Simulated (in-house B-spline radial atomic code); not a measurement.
Inner levels of astatine as electrons are removed. A shift is the extra binding of the orbital against the neutral atom ([Xe] 4f14 5d10 6s2 6p5). Computed with a B-spline radial code for spherical atoms: non-relativistic Hartree-Fock, average of the configuration, point nuclei.

This level leaves out relativity, spin-orbit splitting included, which matters for heavy ions.

```tsv
ion	configuration	shift of 4s (eV)	shift of 3p (eV)	shift of 2s (eV)	radius of 4s (bohr)	radius of 3p (bohr)	radius of 2s (bohr)	Σ<r²> (bohr²)	change of density at nucleus (bohr⁻³)
At31+	[Kr] 4d10 4f8	935.39	1019.08	1035.37	0.39039	0.17729	0.074698	4.8865	-285.71
At32+	[Kr] 4d10 4f7	992.83	1088.65	1105.55	0.3885	0.17719	0.074701	4.669	-245.14
At33+	[Kr] 4d10 4f6	1051.05	1159.58	1177.23	0.38659	0.17707	0.074704	4.4603	-202.97
At34+	[Kr] 4d10 4f5	1110.06	1231.84	1250.41	0.38468	0.17696	0.074706	4.2599	-159.2
At35+	[Kr] 4d10 4f4	?	?	?	?	?	?	?	?
At36+	[Kr] 4d10 4f3	1230.38	1380.3	1401.21	0.38084	0.1767	0.074712	3.8819	-66.816
At37+	[Kr] 4d10 4f2	1291.68	1456.48	1478.83	0.37891	0.17655	0.074715	3.7035	-18.223
At38+	[Kr] 4d10 4f1	1353.72	1533.94	1557.91	0.37699	0.17641	0.074718	3.5316	31.967
At39+	[Kr] 4d10	?	?	?	?	?	?	?	?
At40+	[Kr] 4d9	1476.38	1688.2	1721.28	0.37345	0.17606	0.074711	3.1854	148.64
At41+	[Kr] 4d8	1536.77	1764.58	1805.18	0.37184	0.17587	0.074701	3.0092	214.89
At42+	[Kr] 4d7	1597.68	1841.79	1890.15	0.37024	0.17567	0.07469	2.8372	282.47
At43+	[Kr] 4d6	1659.11	1919.83	1976.19	0.36865	0.17546	0.074679	2.6692	351.42
At44+	[Kr] 4d5	?	?	?	?	?	?	?	?
At45+	[Kr] 4d4	1783.53	2078.38	2151.48	0.36551	0.17504	0.074656	2.3447	493.33
At46+	[Kr] 4d3	1846.5	2158.88	2240.72	0.36395	0.17482	0.074644	2.1881	566.32
```

Question: Fill in the row of At35+.

Answer: shift of 4s (eV): 1169.84; shift of 3p (eV): 1305.42; shift of 2s (eV): 1325.07; radius of 4s (bohr): 0.38276; radius of 3p (bohr): 0.17683; radius of 2s (bohr): 0.074709; Σ<r²> (bohr²): 4.0672; change of density at nucleus (bohr⁻³): -113.81.

Question: Fill in the row of At39+.

Answer: shift of 4s (eV): 1416.5; shift of 3p (eV): 1612.66; shift of 2s (eV): 1638.46; radius of 4s (bohr): 0.37507; radius of 3p (bohr): 0.17625; radius of 2s (bohr): 0.074721; Σ<r²> (bohr²): 3.3658; change of density at nucleus (bohr⁻³): 83.756.

Question: Fill in the row of At44+.

Answer: shift of 4s (eV): 1721.06; shift of 3p (eV): 1998.69; shift of 2s (eV): 2063.3; radius of 4s (bohr): 0.36707; radius of 3p (bohr): 0.17525; radius of 2s (bohr): 0.074668; Σ<r²> (bohr²): 2.5051; change of density at nucleus (bohr⁻³): 421.68.

Cost: 17 timed runs behind this took 0.04 to 0.1 s of wall time each (median 0.07 s), on one thread (processor not recorded).
